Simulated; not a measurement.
Species: Rf III. Configuration: [Rn] 5f14 7s2.

Method: scalar-relativistic Kohn-Sham, PBEsol, spin-polarised, spherical densities, finite nucleus; Fermi nuclear charge, rms radius 5.95 fm (estimated from 0.836 A^(1/3) + 0.57 fm); hard spherical wall at 8 bohr; computed with a radial shooting solver on a logarithmic mesh with Libxc functionals.

Energy parts (Ry):
total: -76902.9130
kinetic: 96168.6506
electron-nucleus: -199825.8645
Hartree: 27921.1157
exchange-correlation: -1166.8147

Orbitals (lengths in bohr, moments of r in powers of bohr; <r^-3> diverges for s and p1/2):
orbital,occ.,eigenvalue (Ry),<r^-3>,<r^2>
1s,2,-11584.51,-,0.0001812
2s,2,-2277.628,-,0.002661
2p,6,-1795.410,81630,0.002577
3s,2,-597.8629,-,0.01714
3p,6,-467.5473,20800,0.01950
3d,10,-375.4304,2028,0.01646
4s,2,-163.8939,-,0.07721
4p,6,-121.5621,5828,0.09391
4d,10,-86.46015,529.7,0.1013
4f,14,-51.88330,123.3,0.09407
5s,2,-39.87024,-,0.3083
5p,6,-26.10551,1560,0.4037
5d,10,-13.83733,120.6,0.5376
6s,2,-7.06509,-,1.447
6p,6,-3.82171,246.4,2.333
5f,14,-2.67076,16.42,1.052
7s,2,-1.49590,-,8.819
6d,0,-1.34590,8.889,5.696
7p,0,-0.92740,33.56,14.60
6f,0,-0.28057,0.3051,20.93

The highest occupied level is 7s at -20.353 eV. The density falls to 0.001 e/bohr^3 at r = 4.24 bohr. The pressure on the wall is 0.0193 GPa.

The calculation behind this needed 0.29 s on one thread (processor not recorded).
